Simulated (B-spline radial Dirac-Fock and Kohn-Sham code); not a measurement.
Neutral neptunium: differential elastic cross section for positrons at 135 keV

Method: relativistic (Dirac) partial waves in the static field of the Dirac-Fock atom, without polarisation or absorption potentials. Computed with a B-spline atomic structure program.

Input file task.json (cfg lists n, l and occupation; rrms is the nuclear radius in fm):

```json
{"items": [{
  "Z": 93,
  "q": 0,
  "cfg": [[1, 0, 2], [2, 0, 2], [2, 1, 6], [3, 0, 2], [3, 1, 6], [3, 2, 10], [4, 0, 2], [4, 1, 6], [4, 2, 10], [4, 3, 14], [5, 0, 2], [5, 1, 6], [5, 2, 10], [5, 3, 4], [6, 0, 2], [6, 1, 6], [6, 2, 1], [7, 0, 2]],
  "A": 237,
  "rrms": 5.7436,
  "do": "elastic",
  "energies": [[135000.0, 1]],
  "theta": [5, 10, 15, 20, 25, 30, 35, 40, 45, 50, 55, 60, 65, 70, 75, 80, 85, 90, 95, 100, 105, 110, 115, 120, 125, 130, 135, 140, 145, 150, 155, 160, 165, 170, 175]
}]}
```

Run with: `python xray2_run.py task.json out`

```
θ (°)  dσ/dΩ (a₀²/sr)  Sherman function
    5            2.19             0.000
   10           0.216             0.001
   15          0.0517             0.002
   20          0.0181             0.003
   25         0.00798             0.005
   30         0.00406             0.006
   35         0.00228             0.008
   40         0.00138             0.009
   45        0.000883             0.011
   50        0.000595             0.013
   55        0.000417             0.015
   60        0.000303             0.017
   65        0.000226             0.019
   70        0.000173             0.020
   75        0.000136             0.022
   80        0.000109             0.023
   85        8.84e-05             0.024
   90        7.32e-05             0.025
   95        6.15e-05             0.025
  100        5.24e-05             0.026
  105        4.52e-05             0.026
  110        3.95e-05             0.026
  115        3.49e-05             0.025
  120        3.12e-05             0.025
  125        2.82e-05             0.024
  130        2.57e-05             0.022
  135        2.37e-05             0.021
  140        2.21e-05             0.019
  145        2.07e-05             0.017
  150        1.96e-05             0.015
  155        1.87e-05             0.013
  160        1.80e-05             0.011
  165        1.75e-05             0.008
  170        1.72e-05             0.005
  175        1.70e-05             0.003
```

The total elastic cross section is 0.937 a₀², the first transport cross section 0.00281 a₀² and the second, weighted with (3/2) sin²θ, 0.00706 a₀². The mean deflection is ⟨1 − cos θ⟩ = 0.00299, and 0.024 % of the collisions scatter beyond 90°.

Phase shifts modulo π (rad) for κ = −1 to −5: -0.452, 0.293, 0.723, 1.018, 1.241.
